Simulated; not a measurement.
Born–Oppenheimer molecular dynamics of CH8BNS (12 atoms, charge 0, multiplicity 1). It starts at the highest image of a converged band. Of that band: A structure lower than the first end lies on the path between it and the top, so the climb from that side starts below the end, which may itself be a saddle point or a shallow side well. Neighbouring images differ by up to 1.3 eV, so the band resolves the path poorly. A vibrational analysis at the climbing image gives one clearly imaginary mode, 929i cm⁻¹: a first-order saddle point.

These are results of an electronic-structure code, RKS B3LYP-D4/6-31G*, not measurements.

- ensemble: NVE (velocity Verlet)
- time step: 0.5 fs
- steps asked: 200
- starting velocities drawn for: 300 K
- seed: 10382

Frames 2.5 fs apart, positions in Å, forces in eV/Å.

Velocities at 65 fs (Å/ps):

```
B -5.24 -3.45 -2.05
H -1.76 -66.46 49.42
N 16.42 3.81 -3.63
H 41.93 1.61 -6.78
H -46.80 -55.05 6.45
C -8.54 0.63 -2.25
H -48.61 3.90 29.55
H -1.51 7.03 -12.08
H -7.92 10.16 -1.89
S -0.42 4.55 -0.61
H 4.94 1.14 -0.06
H 2.69 -70.30 54.14
```

```xyz
12
Properties=species:S:1:pos:R:3:forces:R:3 time_fs=65 energy_less_start_eV=-1.266 T=1279
B 0.084 0.857 -0.351 -0.60 -1.66 0.70
H -0.163 -3.149 3.042 -0.09 -0.34 -0.43
N 1.274 0.075 -0.352 0.52 0.92 1.16
H 1.695 -0.550 -1.020 -0.41 -0.27 0.01
H 1.696 0.084 0.587 0.55 -0.07 -1.11
C -1.307 0.162 -0.678 0.25 0.40 -0.61
H -1.316 -0.657 0.053 -0.14 0.06 0.05
H -2.153 0.809 -0.488 -0.47 0.15 0.01
H -1.440 -0.306 -1.653 0.09 -0.03 -0.30
S -0.042 2.238 0.843 1.04 0.14 0.34
H 1.284 2.159 1.260 -0.84 0.36 -0.24
H -0.041 -2.700 3.603 0.09 0.34 0.42
12
Properties=species:S:1:pos:R:3:forces:R:3 time_fs=67.5 energy_less_start_eV=-1.153 T=1193
B 0.070 0.844 -0.354 0.17 -1.73 0.90
H -0.169 -3.321 3.158 0.07 0.21 0.28
N 1.316 0.087 -0.361 -0.24 0.60 -0.66
H 1.780 -0.546 -1.029 -1.04 0.35 0.48
H 1.603 -0.054 0.587 0.97 0.02 0.34
C -1.328 0.164 -0.684 -0.17 0.06 0.36
H -1.438 -0.637 0.117 0.26 0.67 -0.96
H -2.171 0.833 -0.519 -0.24 0.20 -0.10
H -1.457 -0.285 -1.667 0.10 -0.30 -0.18
S -0.042 2.249 0.841 0.74 -0.18 0.04
H 1.271 2.173 1.252 -0.56 0.31 -0.21
H -0.033 -2.870 3.745 -0.07 -0.21 -0.28
12
Properties=species:S:1:pos:R:3:forces:R:3 time_fs=70 energy_less_start_eV=-1.091 T=1144
B 0.057 0.821 -0.352 0.75 -1.39 1.17
H -0.172 -3.484 3.285 0.04 0.11 0.15
N 1.357 0.101 -0.370 -0.83 0.97 1.06
H 1.807 -0.526 -1.016 -0.70 -0.25 -0.42
H 1.561 -0.189 0.593 0.46 0.41 -0.50
C -1.350 0.167 -0.689 -0.78 0.61 -0.07
H -1.545 -0.584 0.129 0.47 0.23 -0.85
H -2.201 0.868 -0.556 0.38 -0.06 -0.24
H -1.468 -0.280 -1.689 0.13 -0.25 0.32
S -0.041 2.260 0.840 -0.43 -0.46 -0.54
H 1.229 2.204 1.233 0.57 0.18 0.08
H -0.027 -3.049 3.876 -0.04 -0.11 -0.15
12
Properties=species:S:1:pos:R:3:forces:R:3 time_fs=72.5 energy_less_start_eV=-1.033 T=1101
B 0.048 0.790 -0.343 1.01 -0.80 1.35
H -0.174 -3.643 3.419 -0.11 -0.31 -0.44
N 1.393 0.118 -0.376 -1.24 0.76 1.97
H 1.792 -0.521 -1.028 -0.50 -0.55 -0.94
H 1.549 -0.300 0.572 0.19 0.86 -0.95
C -1.375 0.172 -0.695 -0.36 1.40 -1.16
H -1.627 -0.519 0.095 0.24 -0.83 0.25
H -2.211 0.900 -0.607 0.48 0.00 -0.25
H -1.471 -0.290 -1.694 0.10 -0.19 0.43
S -0.040 2.270 0.838 -0.93 -0.76 -0.87
H 1.219 2.246 1.218 1.01 0.11 0.17
H -0.023 -3.232 4.001 0.11 0.31 0.43
12
Properties=species:S:1:pos:R:3:forces:R:3 time_fs=75 energy_less_start_eV=-1.115 T=1163
B 0.044 0.755 -0.327 0.96 -0.08 1.39
H -0.180 -3.814 3.535 0.08 0.20 0.30
N 1.425 0.139 -0.374 -1.18 -0.17 -0.40
H 1.743 -0.540 -1.087 -0.91 0.53 0.12
H 1.550 -0.363 0.504 0.32 0.42 0.29
C -1.402 0.185 -0.706 0.60 0.95 -0.88
H -1.694 -0.499 0.072 0.09 -0.80 0.48
H -2.195 0.935 -0.672 0.06 0.34 -0.15
H -1.469 -0.311 -1.676 0.05 -0.24 -0.02
S -0.041 2.279 0.834 0.07 -1.01 -0.67
H 1.260 2.295 1.210 -0.06 0.05 -0.17
H -0.014 -3.402 4.144 -0.08 -0.20 -0.31
12
Properties=species:S:1:pos:R:3:forces:R:3 time_fs=77.5 energy_less_start_eV=-1.108 T=1158
B 0.046 0.720 -0.303 0.72 0.72 1.35
H -0.183 -3.976 3.663 0.04 0.09 0.14
N 1.452 0.160 -0.373 -1.70 -0.50 -1.74
H 1.644 -0.532 -1.142 -0.59 0.86 0.63
H 1.570 -0.402 0.450 0.44 -0.03 0.97
C -1.426 0.202 -0.721 1.01 -0.43 0.33
H -1.753 -0.520 0.071 0.28 0.40 -0.38
H -2.174 0.987 -0.746 -0.12 0.29 -0.02
H -1.464 -0.347 -1.659 0.02 -0.13 -0.29
S -0.042 2.286 0.829 0.83 -1.13 -0.48
H 1.299 2.347 1.194 -0.89 -0.05 -0.39
H -0.009 -3.581 4.274 -0.04 -0.09 -0.14
12
Properties=species:S:1:pos:R:3:forces:R:3 time_fs=80 energy_less_start_eV=-1.082 T=1137
B 0.052 0.688 -0.272 0.35 1.50 1.26
H -0.184 -4.135 3.797 -0.13 -0.28 -0.44
N 1.471 0.178 -0.379 -2.22 -0.84 -0.16
H 1.511 -0.479 -1.166 0.14 0.00 0.00
H 1.614 -0.436 0.443 0.27 0.63 -0.22
C -1.445 0.217 -0.734 1.16 -0.87 0.32
H -1.797 -0.521 0.053 0.19 0.90 -0.51
H -2.158 1.054 -0.821 0.21 -0.34 0.12
H -1.457 -0.389 -1.656 0.01 0.31 -0.02
S -0.042 2.291 0.823 0.49 -1.18 -0.50
H 1.291 2.396 1.156 -0.61 -0.10 -0.28
H -0.005 -3.763 4.398 0.13 0.28 0.44
12
Properties=species:S:1:pos:R:3:forces:R:3 time_fs=82.5 energy_less_start_eV=-0.987 T=1064
B 0.059 0.665 -0.234 -0.05 2.10 1.02
H -0.191 -4.306 3.913 0.10 0.19 0.33
N 1.481 0.193 -0.386 -2.50 -0.85 0.37
H 1.386 -0.424 -1.187 0.65 -0.58 -0.26
H 1.676 -0.435 0.428 0.18 0.73 -0.69
C -1.458 0.228 -0.747 1.82 -0.35 -0.43
H -1.832 -0.474 0.008 -0.31 0.32 0.32
H -2.130 1.103 -0.889 0.34 -0.63 0.21
H -1.450 -0.413 -1.655 0.04 0.56 0.09
S -0.040 2.293 0.816 -0.71 -1.26 -0.63
H 1.251 2.440 1.102 0.55 -0.03 0.01
H 0.004 -3.934 4.540 -0.10 -0.19 -0.33
12
Properties=species:S:1:pos:R:3:forces:R:3 time_fs=85 energy_less_start_eV=-0.947 T=1034
B 0.066 0.654 -0.190 -0.35 2.28 0.55
H -0.193 -4.468 4.043 0.04 0.07 0.12
N 1.480 0.204 -0.393 -3.01 -0.64 -1.28
H 1.299 -0.399 -1.219 1.04 -0.22 0.49
H 1.749 -0.396 0.379 0.43 -0.11 0.16
C -1.462 0.237 -0.761 2.62 -0.03 -0.35
H -1.885 -0.408 -0.018 -0.65 -0.25 0.87
H -2.084 1.118 -0.946 0.00 -0.12 0.14
H -1.439 -0.407 -1.651 0.10 0.27 -0.20
S -0.040 2.294 0.808 -1.16 -1.20 -0.48
H 1.240 2.482 1.047 0.97 0.02 0.10
H 0.009 -4.113 4.668 -0.04 -0.07 -0.12
12
Properties=species:S:1:pos:R:3:forces:R:3 time_fs=87.5 energy_less_start_eV=-1.061 T=1121
B 0.072 0.655 -0.144 -0.55 1.95 -0.12
H -0.194 -4.628 4.177 -0.15 -0.24 -0.45
N 1.466 0.212 -0.404 -2.84 -0.64 -1.26
H 1.272 -0.389 -1.225 1.00 -0.22 0.46
H 1.848 -0.359 0.335 0.42 -0.11 0.27
C -1.453 0.246 -0.776 2.22 -0.57 1.21
H -1.971 -0.351 -0.002 0.01 0.25 -0.13
H -2.037 1.126 -0.994 -0.23 0.44 0.00
H -1.423 -0.385 -1.658 0.15 -0.18 -0.38
S -0.042 2.292 0.799 -0.07 -0.77 0.00
H 1.279 2.523 0.997 -0.12 -0.15 -0.05
H 0.012 -4.295 4.792 0.15 0.24 0.44
12
Properties=species:S:1:pos:R:3:forces:R:3 time_fs=90 energy_less_start_eV=-1.149 T=1189
B 0.074 0.666 -0.098 -0.63 1.18 -0.99
H -0.201 -4.797 4.294 0.12 0.18 0.35
N 1.441 0.218 -0.419 -1.34 -1.01 0.74
H 1.302 -0.395 -1.208 0.46 -0.65 -0.40
H 1.966 -0.323 0.301 -0.42 0.91 -0.60
C -1.434 0.252 -0.786 1.05 -0.23 1.68
H -2.057 -0.281 0.009 0.72 0.42 -0.93
H -2.001 1.155 -1.042 0.16 0.04 0.06
H -1.398 -0.372 -1.684 0.16 -0.18 0.09
S -0.044 2.288 0.790 0.75 -0.18 0.44
H 1.313 2.556 0.945 -0.92 -0.31 -0.08
H 0.022 -4.466 4.934 -0.12 -0.18 -0.35
12
Properties=species:S:1:pos:R:3:forces:R:3 time_fs=92.5 energy_less_start_eV=-1.252 T=1269
B 0.073 0.684 -0.057 -0.56 0.11 -1.98
H -0.203 -4.959 4.425 0.03 0.05 0.10
N 1.409 0.219 -0.433 -0.48 -1.38 0.56
H 1.361 -0.434 -1.209 -0.11 -0.17 -0.13
H 2.063 -0.238 0.238 -0.63 1.11 -0.32
C -1.409 0.258 -0.788 0.61 0.69 0.80
H -2.103 -0.190 -0.030 0.59 -0.12 -0.54
H -1.956 1.186 -1.086 0.54 -0.41 0.12
H -1.364 -0.368 -1.704 0.16 0.01 0.64
S -0.045 2.284 0.782 0.48 0.39 0.81
H 1.297 2.572 0.889 -0.60 -0.23 0.03
H 0.026 -4.645 5.061 -0.03 -0.05 -0.10
```

Of the whole run (100 fs, mean temperature of the second half 1250 K): The conserved energy stayed within 0.13 meV per atom of its start (net change 0.02 meV per atom), so the integration is sound. The kinetic energy rose, since the run started high on the potential surface and went downhill. It ends in pieces (CH6BNS + H2), so much of that is their flight and rotation, not heat. A run of 0.1 ps of so small a system gives no equilibrium averages. The orbitals stay closed-shell, which can raise the energy where a bond breaks towards radicals; this wasn't checked here.

Run time: 6.8 min on 2 threads of Arm Neoverse V1 (shared host), peak memory 0.16 GiB.
